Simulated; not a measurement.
Reactions of C2H8BNSi (`BN[SiH2]C=C`).

Computed with an electronic-structure code on PBE0-D4/def2-TZVP structures; ΔE is electronic, products minus reactants. CCSD(T)/CBS is the MP2 limit (def2-TZVPP, def2-QZVPP) plus CCSD(T) − MP2 in def2-TZVPP, frozen cores. This one scheme is used for every species. Functionals use def2-TZVPP. For Ga outer-core shells are correlated without core-valence functions, which leaves a few kJ/mol of doubt a bond. Scalar relativity is left out up to krypton. One conformer a species, not always the lowest.

| reaction | CCSD/CBS(def2) (kJ/mol) | ωB97X-V (kJ/mol) | HF/CBS(def2) (kJ/mol) | MP2/CBS(def2) (kJ/mol) |
| --- | --- | --- | --- | --- |
| `BN[SiH2]C=C` + `[F][GaH][O][SiH3]` → `C=C[SiH2]O[SiH3]` + `B[NH][GaH][F]` | -29 | -25 | -28 | -28 |
| `BN[SiH2]C=C` + `CC(F)(F)Cl` → `BN[SiH2]F` + `C=CC(C)(F)Cl` | -173 | -158 | -169 | -181 |
| `BN[SiH2]C=C` + `C=COC` → `C=C[SiH3]` + `BNCOC=C` | 94 | 87 | 96 | 99 |
| `BN[SiH2]C=C` + `C=CCN` → `C=C[SiH2]N` + `BNCC=C` | -20 | -22 | -16 | -22 |
| `BN[SiH2]C=C` + `[SiH3]B[SiH2][SiH3]` → `BN[SiH2][SiH3]` + `C=CB[SiH2][SiH3]` | -26 | -29 | -31 | -27 |
| `BN[SiH2]C=C` + CH₃NH₂ → `BNC` + `C=C[SiH2]N` | -14 | -16 | -10 | -15 |
| `BN[SiH2]C=C` + `OCO[SiH3]` → `BOCO[SiH3]` + `C=C[SiH2]N` | -5 | -7 | -9 | -5 |
| `BN[SiH2]C=C` + `OCS` → `BSCO` + `C=C[SiH2]N` | 32 | 30 | 43 | 27 |
| `BN[SiH2]C=C` + `C#CCO` → `C#CCOC=C` + `BN[SiH3]` | 58 | 47 | 52 | 59 |
| `BN[SiH2]C=C` + NH₃ → `C=C[SiH2]N` + `BN` | -2 | -5 | -5 | -1 |

Task: Give the CCSD(T)/CBS values in the same order. (Best estimate.)

Result: the program gave: -28, -171, 93, -21, -27, -15, -5, 29, 57, -1 kJ/mol.

Largest T1 diagnostic: 0.015, for `[SiH3]B[SiH2][SiH3]`.

Wall times of runs on species here (4 to 14 atoms): PBE0-D4/def2-TZVPP single point (27 runs), 0.46 to 6.5 s each on 2 to 4 threads; PBE0-D4/def2-TZVP vibrational analysis (23 runs), 7.5 s to 5.3 min each on 2 to 4 threads, plus one NVIDIA H100 GPU for one of the runs. They ran on various AMD EPYC, Arm Neoverse and Intel Xeon processors (where recorded). Some hosts and some GPUs were shared, and the program was a development build.
